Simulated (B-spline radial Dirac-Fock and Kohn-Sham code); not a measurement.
# How the levels of astatine move as electrons are removed

The computed values come from a radial B-spline solver: multi-electron Dirac-Fock with separately optimised hole states, Breit and Lamb-shift corrections added in first order. Each ion is free and in its tabulated ground configuration. No correlation.

Reference: At³³⁺, [Kr] 4d10 4f6, with K (1s) 96941.5 eV, L3 (2p3/2) 15425.3 eV, M2 (3p1/2) 5203.9 eV, M4 (3d3/2) 4106.4 eV, N5 (4d5/2) 1581.9 eV, Kα1 (K-L3) 81516.2 eV, Kβ1 (K-M3) 92327.6 eV, Lα1 (L3-M5) 11441.0 eV. Shifts from it, in eV (a dash: the subshell is empty, belongs to an open shell averaged over j, or its hole state is left out as unreliable):

```csv
ion,configuration,K (1s),L3 (2p3/2),M2 (3p1/2),M4 (3d3/2),N5 (4d5/2),Kα1,Kβ1,Lα1
At³⁴⁺,[Kr] 4d10 4f5,+71.5,+73.2,+73.3,+73.1,+58.8,-1.68,-1.25,+0.16
At³⁵⁺,[Kr] 4d10 4f4,+144.4,+147.8,+148.0,+147.6,+118.5,-3.41,-2.40,+0.43
At³⁶⁺,[Kr] 4d10 4f3,+218.8,+224.0,+224.0,+223.4,+179.1,-5.19,-3.45,+0.82
At³⁷⁺,[Kr] 4d10 4f2,+294.6,+301.6,+301.4,+300.7,+240.5,-7.03,-4.38,+1.33
At³⁸⁺,[Kr] 4d10 4f1,+371.8,+380.7,+380.2,+379.3,+302.8,-8.92,-5.19,+1.97
```

Over this range K (1s) moves by +371.8 eV and Kα1 by -8.9 eV: a line is a difference of two levels that shift in the same direction.
